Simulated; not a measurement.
A set of 12 reactions (group exchange), with CCSD(T)/CBS values in kJ/mol:

```json
{"reaction": "`N[PH][AlH2]` + `C[SiH2]F` → `C[SiH](F)PN` + `[AlH3]`", "ΔE": "19.3"}
{"reaction": "`[Cl][SnH2][Si](Cl)(Cl)Cl` + `CI` → `C[Si](Cl)(Cl)Cl` + `[Cl][SnH2][I]`", "ΔE": "-153.1"}
{"reaction": "`P[SiH]1CC1` + `BC#C` → `C#CBP` + `C1C[SiH2]1`", "ΔE": "-3.4"}
{"reaction": "`CC(F)(F)[SiH2]F` + `C[SiH](F)CF` → `C[SiH](F)[SiH2]F` + `CC(F)(F)CF`", "ΔE": "-11.6"}
{"reaction": "`BC(F)Br` + SiH₄ → `FC([SiH3])Br` + BH₃", "ΔE": "48.3"}
{"reaction": "`[Cl][Ga]([Cl])[I]` + `CC` → `C[CH2][Ga]([Cl])[Cl]` + HI", "ΔE": "123.8"}
{"reaction": "`NB(Cl)OC=S` + CH₄ → `NBCl` + `COC=S`", "ΔE": "186.7"}
{"reaction": "`C=CCCCCCC` + `CCCCC` → `C=CCCCCCCCCCC` + CH₄", "ΔE": "-6.4"}
{"reaction": "`N#[C][Ga]([Cl])[Cl]` + CH₄ → `[CH3][Ga]([Cl])[C]#N` + HCl", "ΔE": "103.6"}
{"reaction": "`NB(O)C=O` + CH₃OH → `NB(O)CO` + `C=O`", "ΔE": "8.7"}
{"reaction": "`F[Si@H](Cl)[Si@@H](F)Cl` + GeH₄ → `F[SiH](Cl)[GeH3]` + `F[SiH2]Cl`", "ΔE": "-29.3"}
{"reaction": "`C/C(O)=N\\[SiH3]` + `[AlH2][SiH2]O[SiH3]` → `[AlH2][SiH]([SiH3])O[SiH3]` + `CC(=N)O`", "ΔE": "40.4"}
```

Gas-phase electronic energies from the program, PBE0-D4/def2-TZVP geometries. CCSD(T)/CBS adds triple-zeta CCSD(T) − MP2 to the extrapolated MP2 energy (def2 sets, frozen cores). This one scheme is used for every species. Functionals use def2-TZVPP. B3LYP here is the variant with VWN-RPA as its local correlation; programs differ in this. Elements past krypton have def2 core potentials. For Br, Ga, Ge, I, Sn outer-core shells are correlated without core-valence functions, which leaves a few kJ/mol of doubt a bond. Scalar relativity is left out up to krypton. Each species was taken in one conformer, which may not be the lowest. Close contacts that the SMILES don't draw, and that count in the energies: Br···B 2.28 Å in `BC(F)Br`.

**Question.** Give the mean, mean absolute and largest difference (level minus CCSD(T)/CBS, kJ/mol) for: r2SCAN-D4, PBE0-D4, B3LYP-D4, ωB97X-V, PBE, r2SCAN, MP2/def2-TZVPP, SCS-MP2/def2-TZVPP, CCSD/def2-TZVPP, CCSD(T)/def2-TZVPP, HF/def2-QZVPP, MP2/def2-QZVPP, MP2/CBS(def2), CCSD/CBS(def2). (Estimate.)

**Answer.** Computed: 
```
             level  mean  mean absolute  largest
         r2SCAN-D4   1.9            3.9     15.3
           PBE0-D4   0.8            5.0     13.1
          B3LYP-D4   2.4            3.5      6.8
           ωB97X-V  -0.3            2.4     -6.2
               PBE   2.2            8.2     22.4
            r2SCAN   2.4            4.8     15.8
    MP2/def2-TZVPP   1.8            3.4      9.2
SCS-MP2/def2-TZVPP   2.1            3.2     11.4
   CCSD/def2-TZVPP   0.6            1.7      4.0
CCSD(T)/def2-TZVPP   0.6            1.5      4.8
     HF/def2-QZVPP   4.2           12.8     27.0
    MP2/def2-QZVPP   1.4            3.5      9.7
     MP2/CBS(def2)   1.2            3.6      9.4
    CCSD/CBS(def2)  -0.1            1.7     -5.2
```

The largest T1 diagnostic in the set is 0.017, for `C#CBP` (customary mark 0.02).

CCSD(T)/CBS is a level of theory with its own doubt, and the functionals carry their triple-zeta basis error, so these figures describe this set and don't rank the functionals.

Wall-clock times of runs on species here (2 to 36 atoms): PBE0-D4/def2-TZVPP single point (46 runs), 0.2 to 7 s each on 2 to 11 threads, plus one NVIDIA H100 GPU for 4 of the runs; r2SCAN-D4/def2-TZVPP single point (46 runs), 0.6 to 11 s each on 2 to 11 threads, plus one NVIDIA H100 GPU for 4 of the runs; wB97X-V/def2-TZVPP single point (46 runs), 0.6 to 13 s each on 2 to 11 threads, plus one NVIDIA H100 GPU for 4 of the runs; MP2/def2-QZVPP single point (33 runs), 5.5 s to 19 min each on 2 to 11 threads, plus one NVIDIA H100 GPU for 3 of the runs; PBE0-D4/def2-TZVP relaxation (46 runs), 0.65 s to 2.1 min each on 2 to 11 threads, plus one NVIDIA H100 GPU for 4 of the runs; PBE0-D4/def2-TZVP vibrational analysis (34 runs), 1.5 s to 3.9 min each on 2 to 4 threads. They ran on various AMD EPYC, Arm Neoverse and Intel Xeon processors (where recorded). Some hosts and some GPUs were shared, and the program was a development build.
